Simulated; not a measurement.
Reactions of AlBrClH3OSi (`[SiH3][O][Al]([Cl])[Br]`).

Computed with an electronic-structure code on PBE0-D4/def2-TZVP structures; ΔE is electronic, products minus reactants. CBS: MP2 limit from def2 TZ/QZ plus the TZ coupled-cluster correction, frozen cores. This one scheme is used for every species, atoms too. DFT in def2-TZVPP. B3LYP here is the variant with VWN-RPA as its local correlation; programs differ in this. No spin–orbit coupling; open shells (•) take unrestricted orbitals. Spin–orbit coupling would lower the free atoms: a little for Cl. Bonds to Br, Se are less sure, by a few kJ/mol each and by 10 to 20 or more in all where they break to atoms, as the def2 sets lack core-valence functions. Scalar relativity is left out up to krypton. One conformer a species, not always the lowest.

| reaction | CCSD(T)/CBS(def2) (kcal/mol) |
| --- | --- |
| `[SiH3][O][Al]([Cl])[Br]` + `C[Si](C)(O)O` → `[CH3][Al]([Cl])[O][SiH3]` + `C[Si](O)(O)Br` | ? |
| `[SiH3][O][Al]([Cl])[Br]` + `OC(O)=[Se]` → `OC(=[Se])O[SiH3]` + `[OH][Al]([Cl])[Br]` | 5.3 |
| `[SiH3][O][Al]([Cl])[Br]` + HBr → `[Cl][Al]([Br])[Br]` + `O[SiH3]` | 0.3 |
| `[SiH3][O][Al]([Cl])[Br]` + HCl → `[Cl][Al]([Cl])[Br]` + `O[SiH3]` | 0.7 |
| `[SiH3][O][Al]([Cl])[Br]` + H–F → `[F][Al]([Cl])[Br]` + `O[SiH3]` | -3.8 |
| `[SiH3][O][Al]([Cl])[Br]` → `[SiH3][O][Al][Br]`• + Cl• | ? |

**Question.** Fill in the missing values. (An estimate is asked.)

**Answer.** The program gave: `[SiH3][O][Al]([Cl])[Br]` + `C[Si](C)(O)O` → `[CH3][Al]([Cl])[O][SiH3]` + `C[Si](O)(O)Br`: +9.1 kcal/mol; `[SiH3][O][Al]([Cl])[Br]` → `[SiH3][O][Al][Br]`• + Cl•: +119.3 kcal/mol.

Largest T1 diagnostic: 0.016, for `OC(=[Se])O[SiH3]`.

Wall times of runs on species here (2 to 13 atoms): PBE0-D4/def2-TZVPP single point (15 runs), 0.15 to 7 s each on 2 to 4 threads; PBE0-D4/def2-TZVP vibrational analysis (14 runs), 1.2 s to 5 min each on 2 to 4 threads, plus one NVIDIA H100 GPU for one of the runs. They ran on various AMD EPYC and Arm Neoverse processors (where recorded). Some hosts and some GPUs were shared, so the times are rough. The program was a development build.
